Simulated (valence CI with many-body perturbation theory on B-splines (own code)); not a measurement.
## Level structure of Hs36+

Computed by relativistic CI+MBPT: four valence electrons over a frozen Dirac-Fock core [Xe] 4f14, radial functions for each j: 7 s, 7 p, 8 d, 6 f, 4 g, 1 h, with the one-electron correlation potential Σ1 (screened to all orders), the two-electron term Σ2, the three-electron term Σ3, Breit, model QED; selected single and double excitations, second order for the rest, scaled by the run's own slope (own B-spline code, finite nucleus).

No measured spectrum was set against this ion. As an estimate, large intervals hold to a few tenths of a per cent, small ones and those within an open d or f shell to about a per cent. Excitations out of the core, of the other parity, are not computed and may begin above about 121 eV (a cautious bound); beyond it only levels of the ground parity were kept, without lifetimes.

Levels 1 to 34 of 34, with energies above the lowest level, (5d3/2^4) J=0. "Leading %" is the weight of the configuration and term that name the level; weights of strongly mixed levels are sums over their largest components and can fall short. In the jj column 3d3/2^4 stands for four electrons in 3d with j = 3/2. Lifetimes count E1, E2, E3, M1 and M2 decay at the calculated energies, and are blank where another channel may lead or the interval is too uncertain; long ones can be off by a factor of two.

| No. | Configuration | Term | J | E (cm⁻¹) | Leading % | Lifetime | g | Leading jj |
| --- | --- | --- | --- | --- | --- | --- | --- | --- |
| 1 | 5d4 | 3P | 0 | 0 | 61 |  |  | 5d3/2^4 (99 %) |
| 2 | 5d4 | 5D | 1 | 232960 | 55 | 3.35 μs | 1.498 | 5d3/2^3 5d5/2 (99 %) |
| 3 | 5d4 | 3F | 4 | 265140 | 27 |  | 1.058 | 5d3/2^3 5d5/2 (99 %) |
| 4 | 5d4 | 5D | 2 | 271530 | 26 | 565 μs | 1.184 | 5d3/2^3 5d5/2 (98 %) |
| 5 | 5d4 | 3F | 3 | 278860 | 31 | 45.3 ms | 1.102 | 5d3/2^3 5d5/2 (98 %) |
| 6 | 5d4 | 5D | 2 | 487270 | 59 | 2.00 μs | 1.334 | 5d3/2^2 5d5/2^2 (98 %) |
| 7 | 5d4 | 5D | 0 | 488270 | 67 | 1.49 μs |  | 5d3/2^2 5d5/2^2 (99 %) |
| 8 | 5d4 | 3H | 4 | 497670 | 40 | 3.32 μs | 1.141 | 5d3/2^2 5d5/2^2 (99 %) |
| 9 | 5d4 | 5D | 3 | 500100 | 48 | 3.34 μs | 1.196 | 5d3/2^2 5d5/2^2 (98 %) |
| 10 | 5d4 | 3H | 5 | 511760 | 66 | 6.79 μs | 1.087 | 5d3/2^2 5d5/2^2 (100 %) |
| 11 | 5d4 | 1I | 6 | 521460 | 56 | 4.06 ms | 1.070 | 5d3/2^2 5d5/2^2 (100 %) |
| 12 | 5d4 | 3D | 1 | 521800 | 45 | 3.64 μs | 1.043 | 5d3/2^2 5d5/2^2 (98 %) |
| 13 | 5d4 | 3F | 3 | 528890 | 45 | 5.26 μs | 1.052 | 5d3/2^2 5d5/2^2 (99 %) |
| 14 | 5d4 | 3G | 4 | 533380 | 51 |  | 1.036 | 5d3/2^2 5d5/2^2 (99 %) |
| 15 | 5d4 | 3F | 2 | 535590 | 34 | 10.8 μs | 1.071 | 5d3/2^2 5d5/2^2 (99 %) |
| 16 | 5d4 | 3F | 2 | 565940 | 54 | 3.10 μs | 0.968 | 5d3/2^2 5d5/2^2 (99 %) |
| 17 | 5d4 | 3F | 4 | 577470 | 64 | 11.3 μs | 1.177 | 5d3/2^2 5d5/2^2 (99 %) |
| 18 | 5d4 | 1D | 2 | 607960 | 50 | 49.5 μs | 1.090 | 5d3/2^2 5d5/2^2 (98 %) |
| 19 | 5d4 | 1S | 0 | 648890 | 55 | 11.3 μs |  | 5d3/2^2 5d5/2^2 (95 %) |
| 20 | 5d4 | 5D | 4 | 753230 | 42 | 1.65 μs | 1.184 | 5d3/2 5d5/2^3 (98 %) |
| 21 | 5d4 | 3F | 3 | 755040 | 39 | 1.48 μs | 1.231 | 5d3/2 5d5/2^3 (99 %) |
| 22 | 5d4 | 3D | 1 | 767010 | 44 | 1.22 μs | 1.056 | 5d3/2 5d5/2^3 (99 %) |
| 23 | 5d4 | 3G | 5 | 773390 | 66 | 2.95 μs | 1.140 | 5d3/2 5d5/2^3 (100 %) |
| 24 | 5d4 | 3H | 6 | 776370 | 56 | 3.56 μs | 1.089 | 5d3/2 5d5/2^3 (100 %) |
| 25 | 5d4 | 3F | 2 | 790350 | 45 | 1.93 μs | 1.059 | 5d3/2 5d5/2^3 (98 %) |
| 26 | 5d4 | 3D | 3 | 795820 | 36 | 2.54 μs | 1.088 | 5d3/2 5d5/2^3 (99 %) |
| 27 | 5d4 | 1S | 0 | 812080 | 67 | 3.24 μs |  | 5d3/2 5d5/2^3 (94 %) |
| 28 | 5d4 | 3P | 1 | 828210 | 86 | 2.15 μs | 1.392 | 5d3/2 5d5/2^3 (99 %) |
| 29 | 5d4 | 3F | 3 | 830160 | 62 | 2.95 μs | 1.060 | 5d3/2 5d5/2^3 (100 %) |
| 30 | 5d4 | 1G | 4 | 833040 | 61 | 2.82 μs | 1.055 | 5d3/2 5d5/2^3 (99 %) |
| 31 | 5d4 | 1D | 2 | 839060 | 53 | 3.00 μs | 1.122 | 5d3/2 5d5/2^3 (96 %) |
| 32 | 5d4 | 3F | 4 | 1034400 | 45 |  | 1.175 | 5d5/2^4 (99 %) |
| 33 | 5d4 | 1D | 2 | 1055200 | 29 |  | 1.145 | 5d5/2^4 (98 %) |
| 34 | 5d4 | 3P | 0 | 1112400 | 57 |  |  | 5d5/2^4 (97 %) |

The ionisation energy to 5d3 2D_3/2 of the next ion comes out as 1255.1 eV (NIST: 1253 ± 5 eV (theoretical)). All 34 levels together are meant to be complete up to 972150 cm⁻¹.

Cost: the calculation behind this took 1.9 min of wall time on one thread of Intel Xeon at 2.3 GHz. The host was shared with other jobs, which can slow a run.
